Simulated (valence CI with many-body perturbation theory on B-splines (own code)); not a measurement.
Hyperfine factors and g values of Md⁸⁵⁺

Calculated by valence CI with perturbative core correlation (CI+MBPT): six valence electrons over a frozen Dirac-Fock core [Ne], radial functions for each j: 9 s, 9 p, 8 d, 6 f, 3 g, 1 h, with the one-electron correlation potential Σ1 (screened to all orders), the two-electron term Σ2, the three-electron term Σ3, Breit, model QED; selected single and double excitations, second order for the rest, scaled by the run's own slope (own B-spline code, finite nucleus).

No measured spectrum was set against this ion. As an estimate, large intervals hold to a few tenths of a per cent, small ones and those within an open d or f shell to about a per cent. Among the levels kept, up to 1400 cm⁻¹ of a level comes from second order outside the variational space, and about a tenth of that is noise between levels of different J, which matters for small intervals.

A/g_I is the dipole constant over the nuclear g factor μ/I (μ in nuclear magnetons, uniformly magnetised nucleus), B/Q the quadrupole constant per barn. Both hold the static response of the core; the bare values leave it out. Large factors of s and p1/2 electrons are usually good to 5 to 10 %; those of open d and f shells near neutrality can be off by tens of per cent, and small factors of p3/2, d and f electrons come from cancelling terms and can be off by a factor of two or in sign, in half-filled shells by more. B is blank for J = 1/2, where it vanishes, and for nearly pure S terms. Energies count from the lowest level. Levels with J = 0 are left out.

Levels are named by their leading jj configuration (3d3/2^4 stands for four electrons in 3d with j = 3/2), which in mixed levels can hold well under half, so a name can repeat and another be missing. Letters in brackets count levels of one name in rising energy.

| Level | E (eV) | g | A/g_I (MHz) | A/g_I bare | B/Q (MHz/b) | B/Q bare |
| --- | --- | --- | --- | --- | --- | --- |
| (3s^2 3p1/2^2 3p3/2^2) J=2 | 0.0 | 1.310 | 633000 | 628000 | 40600 | 40100 |
| (3s^2 3p1/2^2 3p3/2 3d3/2) J=2 | 353.3 | 1.034 | 487000 | 491000 | -7110 | -6790 |
| (3s^2 3p1/2^2 3p3/2 3d3/2) J=3 | 366.5 | 1.050 | 486000 | 491000 | 1620000 | 1610000 |
| (3s^2 3p1/2^2 3p3/2 3d3/2) J=1 | 367.1 | 1.058 | 481000 | 485000 | -651000 | -648000 |
| (3s^2 3p1/2^2 3p3/2 3d5/2) J=4 | 694.6 | 1.228 | 315000 | 318000 | 1610000 | 1600000 |
| (3s^2 3p1/2^2 3p3/2 3d5/2) J=2 | 708.5 | 1.198 | 171000 | 178000 | -913000 | -903000 |
| (3s^2 3p1/2^2 3d3/2^2) J=2 | 722.2 | 0.760 | 343000 | 357000 | 3600 | 3810 |
| (3s^2 3p1/2^2 3p3/2 3d5/2) J=3 | 733.7 | 1.205 | 277000 | 280000 | -158000 | -153000 |
| (3s^2 3p1/2^2 3p3/2 3d5/2) J=1 | 751.8 | 1.061 | -251000 | -235000 | 205000 | 205000 |
| (3s^2 3p1/2^2 3d3/2 3d5/2) J=3 | 1072.5 | 1.058 | 190000 | 199000 | 64100 | 64300 |
| (3s^2 3p1/2^2 3d3/2 3d5/2) J=2 | 1088.6 | 1.147 | 146000 | 154000 | -122000 | -125000 |
| (3s^2 3p1/2^2 3d3/2 3d5/2) J=4 | 1093.8 | 1.031 | 208000 | 218000 | 465000 | 473000 |
| (3s^2 3p1/2^2 3d3/2 3d5/2) J=1 | 1097.9 | 1.483 | -32800 | -30600 | 89000 | 90300 |
| (3s^2 3p1/2^2 3d5/2^2) J=4 | 1434.9 | 1.170 | 129000 | 136000 | 195000 | 198000 |
| (3s^2 3p1/2^2 3d5/2^2) J=2 | 1450.1 | 1.182 | 128000 | 135000 | -131000 | -133000 |
| (3s^2 3p1/2 3p3/2^3) J=1 | 1664.2 | 1.478 | -2200000 | -2160000 | -699000 | -692000 |
| (3s^2 3p1/2 3p3/2^3) J=2 | 1676.7 | 1.134 | 3490000 | 3440000 | -1440000 | -1430000 |
| (3s 3p1/2^2 3p3/2^3) J=2 | 1971.9 | 1.423 | 7220000 | 7100000 | -1250000 | -1240000 |
| (3s^2 3p1/2 3p3/2^2 3d3/2) J=1 [a] | 1988.9 | 1.150 | -3340000 | -3280000 | -413000 | -410000 |
| (3s^2 3p1/2 3p3/2^2 3d3/2) J=2 [a] | 2001.4 | 1.032 | 1600000 | 1580000 | -674000 | -668000 |
| (3s^2 3p1/2 3p3/2^2 3d3/2) J=3 [a] | 2011.8 | 1.039 | 1610000 | 1600000 | 83600 | 85600 |
| (3s^2 3p1/2 3p3/2^2 3d3/2) J=1 [b] | 2013.2 | 1.068 | 1350000 | 1330000 | -360000 | -357000 |
| (3s^2 3p1/2 3p3/2^2 3d3/2) J=4 | 2020.5 | 1.023 | 1950000 | 1930000 | 258000 | 264000 |
| (3s^2 3p1/2 3p3/2^2 3d3/2) J=2 [b] | 2043.9 | 0.773 | 3120000 | 3080000 | 846000 | 845000 |
| (3s^2 3p1/2 3p3/2^2 3d3/2) J=3 [b] | 2065.9 | 1.142 | -102000 | -90100 | 125000 | 127000 |
| (3s^2 3p1/2 3p3/2^2 3d3/2) J=2 [c] | 2082.2 | 1.241 | 1660000 | 1640000 | -213000 | -215000 |
| (3s^2 3p1/2 3p3/2^2 3d3/2) J=1 [c] | 2092.8 | 1.246 | -517000 | -500000 | 829000 | 822000 |
| (3s^2 3p1/2 3p3/2^2 3d3/2) J=1 [d] | 2114.5 | 1.051 | -2920000 | -2860000 | -653000 | -644000 |
| (3s 3p1/2^2 3p3/2^2 3d3/2) J=2 [a] | 2303.5 | 1.369 | 5910000 | 5810000 | -423000 | -424000 |
| (3s 3p1/2^2 3p3/2^2 3d3/2) J=1 [a] | 2309.0 | 1.670 | 5200000 | 5110000 | -291000 | -288000 |
| (3s 3p1/2^2 3p3/2^2 3d3/2) J=3 [a] | 2318.1 | 1.266 | 4730000 | 4660000 | 13700 | 10800 |
| (3s 3p1/2^2 3p3/2^2 3d3/2) J=4 | 2323.9 | 1.184 | 4200000 | 4140000 | 400000 | 403000 |
| (3s^2 3p1/2 3p3/2^2 3d5/2) J=4 [a] | 2336.9 | 1.287 | -740000 | -722000 | 355000 | 356000 |
| (3s^2 3p1/2 3p3/2^2 3d5/2) J=3 [a] | 2337.6 | 1.302 | -1120000 | -1090000 | 152000 | 153000 |
| (3s 3p1/2^2 3p3/2^2 3d3/2) J=1 [b] | 2343.4 | 1.057 | 2690000 | 2660000 | 9920 | 7910 |

The run behind this took 7.6 min on one thread of Intel Xeon at 2.3 GHz. The host was shared with other jobs, which can slow a run.
